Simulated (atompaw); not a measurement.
# PBE PAW (atompaw) dataset for silicon, scalar-relativistic all-electron reference.

atompaw 4.2.0.5 was run on this input:

```
Si 14
GGA-PBE scalarrelativistic loggrid 1500 logderivrange -3 5 201
3 3 0 0 0 0
3 1 2
0 0 0
c
c
v
c
v
2
1.90 1.40 1.80 1.70
y
3.1
n
y
0.65
n
y
0.05
y
0.7
n
custom rrkj gramschmidtortho besselshape
3 0 troulliermartins
1.90
1.80
1.90
1.90
1.90
1.90
PWSCFOUT
UPFDX 0.0125d0 UPFXMIN -7.d0 UPFZMESH 14.d0
END
```

Command:

```bash
atompaw < Si.input > Si.log
```

The program printed (summary file):

```
Completed calculations for Si (AE)

 Exchange-correlation type: GGA, Perdew-Burke-Ernzerhof

 Radial integration grid is logarithmic
 r0 =   5.6515946E-04 h =   7.9122324E-03   n =      1500 rmax =   8.0000000E+01

 Scalar relativistic calculation

 AEatom converged in  30 iterations
   nz     =  14.00
   delta  =       2.219829244324E-17

 All Electron Orbital energies:
  n  l      occupancy      energy
  1  0      2.0000000E+00 -1.3126400E+02
  2  0      2.0000000E+00 -1.0253096E+01
  3  0      2.0000000E+00 -7.9472925E-01
  2  1      6.0000000E+00 -7.0234712E+00
  3  1      2.0000000E+00 -2.9996295E-01

 Total energy
   Total                    :     -579.67368138932579

 ---
 Completed calculations for Si (SC)

 Exchange-correlation type: GGA, Perdew-Burke-Ernzerhof

 Radial integration grid is logarithmic
 r0 =   5.6515946E-04 h =   7.9122324E-03   n =      1500 rmax =   8.0000000E+01

 Scalar relativistic calculation

 SCatom converged in   1 iterations
   nz     =  14.00
   delta  =       1.698419930797E-18

 Valence Electron Orbital energies:
  n  l      occupancy      energy
   3  0      2.0000000E+00 -7.9472925E-01
   3  1      2.0000000E+00 -2.9996295E-01

 Total energy
   Total                    :     -579.67368138938764
   Valence                  :      -46.32758577969085

 PAW parameters:
       lmax =            2
         rc =    1.9101163967929535
        irc =         1028
   rc_shape =    1.4028139122849836
    rc_vloc =    1.8071693109227713
    rc_core =    1.7097689905271958
   Vloc: Norm-conserving Troullier-Martins with l= 3;e=   0.0000E+00
   Projector type: RRKJ pseudization + Gram-Schmidt ortho.
   Bessel compensation charge shape zeroed at   1.4028E+00

 Number of basis functions     6
 No.   n  nodes  l      Energy         Cp coeff         Occ
  1    3    2    0   -0.7947292E+00  0.1000000E+01  0.2000000E+01
  2  999    3    0    0.3100000E+01  0.6832454E-01  0.0000000E+00
  3    3    1    1   -0.2999630E+00  0.1000000E+01  0.2000000E+01
  4  999    2    1    0.6500000E+00  0.7365532E-02  0.0000000E+00
  5  999    0    2    0.5000000E-01  0.1000000E+01  0.0000000E+00
  6  999    1    2    0.7000000E+00 -0.2227112E-01  0.0000000E+00

 Eigenvalues of overlap operator (in the basis of projectors):
    1        2.17311149E-02
    2        6.25376454E-01
    3        2.18928919E+00
    4        3.25249322E+00
    5        6.79146552E+00
    6        4.26748187E+01

 Orbital leakage outside PAW augmentation regions
   orb  is_core?  %out_of_sphere
   1 0    T           0.00
   2 0    T           0.03
   3 0    F          57.07
   2 1    T           0.08
   3 1    F          75.44

 Summary of PAW energies
   Total valence energy     :    -46.32759320553944
   Smooth energy            :     14.42146399597037
   One center               :    -60.74905720150981
   Smooth kinetic           :      2.64562142532234
   Vloc energy              :      0.07311818871808
   Smooth exch-corr         :     -2.49239933136112
   One-center xc            :    -38.80494553594288

  Detected negative values for pseudo core + nhat
    which may cause trouble
  Please try reducing rc_core and or adjusting compensation charge shape
```

The run took about 1.2 s on one core of a shared server CPU.
